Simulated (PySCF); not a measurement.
**Electronic structure of Pu⁶⁸⁺ (plutonium, charge +68) at the UHF level**

Configuration: [Ar] 3d8, high-spin 3F determinant. All numbers are calculated (PySCF 2.14, the non-relativistic Hamiltonian (point nucleus), in an even-tempered Gaussian basis (16 s from 21 bohr⁻², ratio 2.5; 10 p from 28 bohr⁻², ratio 2.5; 7 d from 28 bohr⁻², ratio 2.5; 4 f from 110 bohr⁻², ratio 2.7; 3 g from 160 bohr⁻², ratio 2.7)).

```
Total energy             : -22561.084734 hartree
One-electron energy      : -25356.4932 hartree
Hartree (Coulomb) energy : 3067.5446 hartree
Exchange energy          : -272.1361 hartree
Kinetic energy           : 22565.50691 hartree
⟨S²⟩                     : 2.0001
⟨L²⟩                     : 12.001
Sum of ⟨r⟩               : 2.795 bohr
Sum of ⟨r²⟩              : 0.4149 bohr²
```

```tsv
shell	electrons	mean orbital energy (hartree)	spread (hartree)	rms radius, mean of both spins (bohr)
1s α	1	-4057.26881	0	0.0186
1s β	1	-4057.24326	0	0.0186
2s α	1	-850.29246	0	0.0724
2s β	1	-849.25573	0	0.0724
2p α	3	-828.86522	0	0.0621
2p β	3	-827.89575	0	0.0621
3s α	1	-328.72470	0	0.172
3s β	1	-327.86370	0	0.172
3p α	3	-318.98146	0	0.164
3p β	3	-317.80957	0	0.164
3d α	5	-302.05946	0.37759	0.141
3d β	3	-301.35810	0	0.141
```

A non-relativistic calculation at this Z misses sizeable relativistic shifts. Spin-orbit coupling is strong in this species (close to jj coupling), so the high-spin LS determinant is a model state, not a physical level.

Spin-orbit constants ζ (cm⁻¹) from the X2C one-electron operator on these orbitals (non-relativistic here): bare nucleus, nucleus screened by l(l+1)(2l+1)/3 electrons, and screened by the Breit-Pauli mean field of the electrons.

```
shell      bare  screened nucleus  mean field
   2p  12570000          12300000    12170000
   3p   2941000           2878000     2843000
   3d    688800            615500      609800
```

To first order the Landé constant is A = -304900 cm⁻¹, so the lowest level has J = 4 and lies 113 eV below the centre of the term. This holds in LS coupling only, and this species is close to jj coupling.
